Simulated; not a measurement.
Reaction (homolysis of the C–O bond): `CO[SiH](N)F` → `[CH3]`• + `N[SiH]([O])F`•

Computed with an electronic-structure code on PBE0-D4/def2-TZVP structures; ΔE is electronic, products minus reactants. CBS: MP2 limit from def2 TZ/QZ plus the TZ coupled-cluster correction, frozen cores. This one scheme is used for every species. Functionals use def2-TZVPP. Open shells (•) are unrestricted, without spin–orbit coupling. Each species was taken in one conformer, which may not be the lowest.

```csv
level,ΔE (eV)
LDA (SPW92),4.88
r2SCANh-D4,3.92
r2SCAN0,3.95
SCS-MP2/def2-QZVPP,4.69
```

What does CCSD(T)/CBS give? (Best estimate.)

Computed: +4.44 eV. The listed levels differ from it by 0.44, -0.52, -0.49, 0.25 eV.

Largest T1 diagnostic among the species: 0.025.

The D4 term adds +0.11 eV with B3LYP and +0.06 eV with PBE0; it sums over pairs of atoms, weighted by their polarisabilities, and B3LYP, whose exchange is more repulsive, gets the larger term. From BLYP to BHLYP (50 % exact exchange), in def2-TZVPP and without D4, ΔE moves by +0.28 eV. At CCSD(T), def2-SVP lies −0.12 eV from the extrapolated value and def2-TZVPP −0.13 eV.

B3LYP here is the variant with VWN-RPA as its local correlation; programs differ in this.

CCSD(T)/CBS has its own doubt, a few kJ/mol and more with outer-core shells, so smaller differences from it don't rank the levels.

Wall times of runs on species here (4 to 11 atoms): PBE0-D4/def2-TZVPP single point (3 runs), 0.35 to 11 s each; PBE0-D4/def2-TZVP vibrational analysis (2 runs), 3.1 to 87 s each. They ran on 2 to 4 threads of AMD EPYC 7R13 (where recorded). Some hosts were shared, and the program was a development build.
